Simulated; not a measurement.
**Molecular dynamics of Si20H8NF3**

Input:

```yaml
crystal:
  lattice:
    - [7.67918, 0.0, 0.0]
    - [0.0, 7.67918, 0.0]
    - [0.0, 0.0, 20.2555]
  atoms:
    - { symbol: H, position: [0.409392, 0.0, 0.0493693] }
    - { symbol: H, position: [0.090608, 0.0, 0.0493693] }
    - { symbol: H, position: [0.909392, 0.0, 0.0493693] }
    - { symbol: H, position: [0.590608, 0.0, 0.0493693] }
    - { symbol: H, position: [0.409392, 0.5, 0.0493693] }
    - { symbol: H, position: [0.090608, 0.5, 0.0493693] }
    - { symbol: H, position: [0.909392, 0.5, 0.0493693] }
    - { symbol: H, position: [0.590608, 0.5, 0.0493693] }
    - { symbol: Si, position: [0.25, 0.0, 0.0920984] }
    - { symbol: Si, position: [0.75, 0.0, 0.0920984] }
    - { symbol: Si, position: [0.25, 0.5, 0.0920984] }
    - { symbol: Si, position: [0.75, 0.5, 0.0920984] }
    - { symbol: Si, position: [0.25, 0.25, 0.1591173] }
    - { symbol: Si, position: [0.75, 0.25, 0.1591173] }
    - { symbol: Si, position: [0.25, 0.75, 0.1591173] }
    - { symbol: Si, position: [0.75, 0.75, 0.1591173] }
    - { symbol: Si, position: [0.0, 0.25, 0.2261361] }
    - { symbol: Si, position: [0.5, 0.25, 0.2261361] }
    - { symbol: Si, position: [0.0, 0.75, 0.2261361] }
    - { symbol: Si, position: [0.5, 0.75, 0.2261361] }
    - { symbol: Si, position: [0.0, 0.0, 0.2931549] }
    - { symbol: Si, position: [0.5, 0.0, 0.2931549] }
    - { symbol: Si, position: [0.0, 0.5, 0.2931549] }
    - { symbol: Si, position: [0.5, 0.5, 0.2931549] }
    - { symbol: Si, position: [0.25, 0.0969069, 0.358199] }
    - { symbol: Si, position: [0.75, 0.0969069, 0.358199] }
    - { symbol: Si, position: [0.25, 0.4030931, 0.3404261] }
    - { symbol: Si, position: [0.75, 0.4030931, 0.3404261] }
    - { symbol: "N", position: [0.2399791, 0.7571606, 0.5683001] }
    - { symbol: F, position: [0.0682789, 0.7087128, 0.5784455] }
    - { symbol: F, position: [0.367785, 0.6326921, 0.5784455] }
    - { symbol: F, position: [0.2838734, 0.9300768, 0.5784455] }
basis:
  ecutwfc: 420.0
kpoints:
  mp_grid: { grid: [2, 2, 1] }
hamiltonian:
  xc: pbe
  pseudopotentials: { kind: paw, paw: { folder: soft_1 } }
scf:
  occupations: { method: fermi_dirac, width: 0.05 }
  lower_state_search: "off"
md:
  timestep: 0.5
  n_steps: 340
  ensemble: nve
  initial_velocities: zero
  seed: 734317
  initial_site_velocities:
    - { site: 28, velocity: [0.003351, 0.0, -0.003994] }
    - { site: 29, velocity: [0.003351, 0.0, -0.003994] }
    - { site: 30, velocity: [0.003351, 0.0, -0.003994] }
    - { site: 31, velocity: [0.003351, 0.0, -0.003994] }
  constraints: [{ sites: [0, 1, 2, 3, 4, 5, 6, 7, 8, 9, 10, 11] }]
```

Command:

```bash
$ dft run input.yaml --threads 2 --pin off --max-ram 5120MiB --backend cpu --events-out ev --progress --plain --runs-dir out
```

It starts from an unrelaxed structure (largest force component 9.21 eV/Å).

Output, in part (step lines):

```
md step     0: t =     0.00 fs  T =    38.7 K  F+E_penalty+E_count = -15635.19321450 eV  E_kin = 0.100011 eV  conserved = -15635.09320304 eV  (21 SCF iters)
md step     1: t =     0.50 fs  T =    42.4 K  F+E_penalty+E_count = -15635.20275027 eV  E_kin = 0.109554 eV  conserved = -15635.09319655 eV  (6 SCF iters)
md step     2: t =     1.00 fs  T =    53.4 K  F+E_penalty+E_count = -15635.23135716 eV  E_kin = 0.138178 eV  conserved = -15635.09317964 eV  (6 SCF iters)
md step     3: t =     1.50 fs  T =    72.0 K  F+E_penalty+E_count = -15635.27926632 eV  E_kin = 0.186103 eV  conserved = -15635.09316283 eV  (7 SCF iters)
md step     4: t =     2.00 fs  T =    98.1 K  F+E_penalty+E_count = -15635.34672750 eV  E_kin = 0.253568 eV  conserved = -15635.09315993 eV  (7 SCF iters)
md step     5: t =     2.50 fs  T =   131.8 K  F+E_penalty+E_count = -15635.43382009 eV  E_kin = 0.340633 eV  conserved = -15635.09318663 eV  (5 SCF iters)
md step     6: t =     3.00 fs  T =   172.9 K  F+E_penalty+E_count = -15635.54021840 eV  E_kin = 0.446959 eV  conserved = -15635.09325922 eV  (3 SCF iters)
md step     7: t =     3.50 fs  T =   221.1 K  F+E_penalty+E_count = -15635.66496536 eV  E_kin = 0.571578 eV  conserved = -15635.09338741 eV  (4 SCF iters)
[... lines left out ...]
```

The steps, from the saved trajectory:

```json
{"time (fs)": "0", "T (K)": "39", "potential energy less start (eV)": "0.000", "conserved less start (meV/atom)": "0.00"}
{"time (fs)": "5.5", "T (K)": "466", "potential energy less start (eV)": "-1.107", "conserved less start (meV/atom)": "-0.04"}
{"time (fs)": "11", "T (K)": "896", "potential energy less start (eV)": "-2.219", "conserved less start (meV/atom)": "-0.09"}
{"time (fs)": "16.5", "T (K)": "539", "potential energy less start (eV)": "-1.294", "conserved less start (meV/atom)": "-0.02"}
{"time (fs)": "22", "T (K)": "409", "potential energy less start (eV)": "-0.958", "conserved less start (meV/atom)": "-0.01"}
{"time (fs)": "27.5", "T (K)": "827", "potential energy less start (eV)": "-2.040", "conserved less start (meV/atom)": "-0.08"}
{"time (fs)": "33", "T (K)": "597", "potential energy less start (eV)": "-1.446", "conserved less start (meV/atom)": "-0.05"}
{"time (fs)": "38.5", "T (K)": "648", "potential energy less start (eV)": "-1.576", "conserved less start (meV/atom)": "-0.05"}
{"time (fs)": "44", "T (K)": "1052", "potential energy less start (eV)": "-2.623", "conserved less start (meV/atom)": "-0.09"}
{"time (fs)": "49.5", "T (K)": "610", "potential energy less start (eV)": "-1.478", "conserved less start (meV/atom)": "-0.02"}
{"time (fs)": "55", "T (K)": "280", "potential energy less start (eV)": "-0.624", "conserved less start (meV/atom)": "-0.01"}
{"time (fs)": "60.5", "T (K)": "356", "potential energy less start (eV)": "-0.820", "conserved less start (meV/atom)": "-0.02"}
{"time (fs)": "66", "T (K)": "612", "potential energy less start (eV)": "-1.483", "conserved less start (meV/atom)": "-0.05"}
{"time (fs)": "71.5", "T (K)": "590", "potential energy less start (eV)": "-1.426", "conserved less start (meV/atom)": "-0.04"}
{"time (fs)": "77", "T (K)": "516", "potential energy less start (eV)": "-1.233", "conserved less start (meV/atom)": "0.00"}
{"time (fs)": "82.5", "T (K)": "1017", "potential energy less start (eV)": "-2.531", "conserved less start (meV/atom)": "-0.06"}
{"time (fs)": "88", "T (K)": "1073", "potential energy less start (eV)": "-2.677", "conserved less start (meV/atom)": "-0.08"}
{"time (fs)": "93.5", "T (K)": "386", "potential energy less start (eV)": "-0.899", "conserved less start (meV/atom)": "-0.01"}
{"time (fs)": "99", "T (K)": "351", "potential energy less start (eV)": "-0.807", "conserved less start (meV/atom)": "-0.01"}
{"time (fs)": "104.5", "T (K)": "949", "potential energy less start (eV)": "-2.355", "conserved less start (meV/atom)": "-0.09"}
{"time (fs)": "110", "T (K)": "921", "potential energy less start (eV)": "-2.283", "conserved less start (meV/atom)": "-0.04"}
{"time (fs)": "115.5", "T (K)": "752", "potential energy less start (eV)": "-1.846", "conserved less start (meV/atom)": "-0.03"}
{"time (fs)": "121", "T (K)": "696", "potential energy less start (eV)": "-1.700", "conserved less start (meV/atom)": "-0.05"}
{"time (fs)": "126.5", "T (K)": "425", "potential energy less start (eV)": "-1.000", "conserved less start (meV/atom)": "-0.03"}
{"time (fs)": "132", "T (K)": "196", "potential energy less start (eV)": "-0.406", "conserved less start (meV/atom)": "-0.02"}
{"time (fs)": "137.5", "T (K)": "281", "potential energy less start (eV)": "-0.626", "conserved less start (meV/atom)": "-0.02"}
{"time (fs)": "143", "T (K)": "626", "potential energy less start (eV)": "-1.520", "conserved less start (meV/atom)": "-0.04"}
{"time (fs)": "148.5", "T (K)": "822", "potential energy less start (eV)": "-2.027", "conserved less start (meV/atom)": "-0.05"}
{"time (fs)": "154", "T (K)": "816", "potential energy less start (eV)": "-2.009", "conserved less start (meV/atom)": "-0.02"}
{"time (fs)": "159.5", "T (K)": "1048", "potential energy less start (eV)": "-2.614", "conserved less start (meV/atom)": "-0.10"}
{"time (fs)": "165", "T (K)": "586", "potential energy less start (eV)": "-1.415", "conserved less start (meV/atom)": "-0.02"}
```

All steps were run. The conserved energy stayed within 0.13 meV per atom of its start (net change -0.0079 meV per atom), so the integration is sound. A run of 0.17 ps of so small a system gives no equilibrium averages. Limits of this set-up: coarse k mesh, slab without dipole correction, no dispersion correction for a molecule that may bind weakly.

Mean squared displacements from the first frame to the last: H 0.00 Å², Si 0.05 Å², N 2.21 Å², F 0.68 Å².

Last frame:

```xyz
32
Lattice="7.6792 0.0000 0.0000 0.0000 7.6792 0.0000 0.0000 0.0000 20.2555" Properties=species:S:1:pos:R:3
H 3.144 0.000 1.000
H 0.696 0.000 1.000
H 6.983 0.000 1.000
H 4.535 0.000 1.000
H 3.144 3.840 1.000
H 0.696 3.840 1.000
H 6.983 3.840 1.000
H 4.535 3.840 1.000
Si 1.920 0.000 1.865
Si 5.759 0.000 1.865
Si 1.920 3.840 1.865
Si 5.759 3.840 1.865
Si 1.920 1.901 3.259
Si 5.759 1.901 3.259
Si 1.920 5.825 3.264
Si 5.759 5.824 3.263
Si 0.001 1.770 4.594
Si 3.838 1.770 4.594
Si 0.000 5.800 4.627
Si 3.840 5.800 4.628
Si -0.004 0.007 6.075
Si 3.843 0.007 6.076
Si 0.001 3.827 5.965
Si 3.839 3.827 5.965
Si 1.919 0.387 7.431
Si 5.759 0.398 7.444
Si 1.920 2.626 6.602
Si 5.759 2.621 6.589
N 2.502 5.722 10.182
F 1.278 5.526 11.132
F 3.200 5.053 11.080
F 2.701 6.984 11.211
```

Run time: 40 min on 2 threads of Arm Neoverse V2, with other jobs on the host, peak memory 1.9 GiB.
